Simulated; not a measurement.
Results of a calculation; reference values are marked as such.
Species: Ra IV. Configuration: [Xe] 4f14 5d9 6s2 6p5 7p1 (not the ground configuration). Code: a radial shooting solver on a logarithmic mesh with Libxc functionals. Model: non-relativistic Kohn-Sham, PBEsol, spin-unpolarised, spherical densities, point nucleus; relativity is left out, which matters for an element this heavy.

Normalised radial functions P(r) = r R(r), r in bohr:

```
   r/bohr * 5p, o 5d, + 6s (the largest magnitude, 1.28, reaches the edge; | marks zero, & curves that meet)
 0.002039                             &+
 0.002808                             &+
 0.003867                             & +
 0.005283                             o*+
 0.007276                             o*+
  0.01002                             o &
   0.0138                             o + *
    0.019                             |&   *
  0.02596                            +| o    *
  0.03575                          +  |  o    *
  0.04923                         +   |    o*
   0.0678                           + *       o
  0.09262                      *      | +       o
   0.1276                  *          |    + o
   0.1757                         *  o|  +
   0.2419                  o     +    |         *
   0.3331                o     +      |              *
   0.4551                            o* +
   0.6268        *                    |          +     o
   0.8631  *                          |    +                   o
    1.189             *    +          |                  o
    1.624          +             *    |        o
    2.236               +            *| o
     3.08                        +    &
    4.241                            +&
     5.84                             &
    7.979                             &
    10.99                             &
```

5p: eigenvalue -186.24 eV, 3 radial nodes at r = 0.0693, 0.193, 0.457 bohr, <r> = 0.857 bohr, 90 % of the charge inside 1.22 bohr. 5d: eigenvalue -111.09 eV, 2 radial nodes at r = 0.169, 0.463 bohr, <r> = 0.970 bohr, 90 % of the charge inside 1.41 bohr. 6s: eigenvalue -56.826 eV, 5 radial nodes at r = 0.0218, 0.0809, 0.200, 0.436, 0.954 bohr, <r> = 1.78 bohr, 90 % of the charge inside 2.50 bohr.

Cost: the calculation behind this took 0.19 s on one thread (processor not recorded).
